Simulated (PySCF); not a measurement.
Numbering as in the mapped SMILES `[O:1]=[S:2]=[N:3][c:4]1[cH:5][cH:6][cH:7][cH:8][cH:9]1` (H(Xn): hydrogen on atom n).

Geometry: PBE0-D3(BJ)/def2-TZVP; GIAO absolute shieldings from PySCF 2.14, gas phase, non-relativistic, averaged over equivalent atoms.

At PBE0/pcSseg-2 (401 basis functions):
| atoms | σ (ppm) |
| --- | --- |
| O1 | -181.1 |
| S2 | -123.9 |
| N3 | -94.9 |
| C4 | 31.8 |
| C7 | 44.8 |
| C5/C9 | 46.7 |
| C6/C8 | 47.5 |
| H(C5)/H(C9) | 22.97 |
| H(C6)/H(C8) | 23.75 |
| H(C7) | 23.78 |

Q: What do these become at KT3/pcSseg-2?

A: 
```
      atoms  σ at KT3/pcSseg-2  change
         O1             -158.5   +22.6
         S2              -32.1   +91.8
         N3              -71.9   +23.0
         C4               39.0    +7.2
         C7               53.9    +9.1
      C5/C9               55.3    +8.6
      C6/C8               56.1    +8.6
H(C5)/H(C9)              23.38   +0.41
H(C6)/H(C8)              24.16   +0.41
      H(C7)              24.21   +0.43
```

The largest change is at S2 (sulfur bonded to N, O). Cost: 401 basis functions. The order of the carbon signals is the same at both levels.

Wall times with 14 atoms in the input: KT3/pcSseg-2 NMR shielding, 63 s; PBE0/pcSseg-2 NMR shielding, 63 s. They ran on 2 threads of Intel Xeon Platinum 8488C. Each time covers all that its run computed. The hosts were shared, so the times are rough.
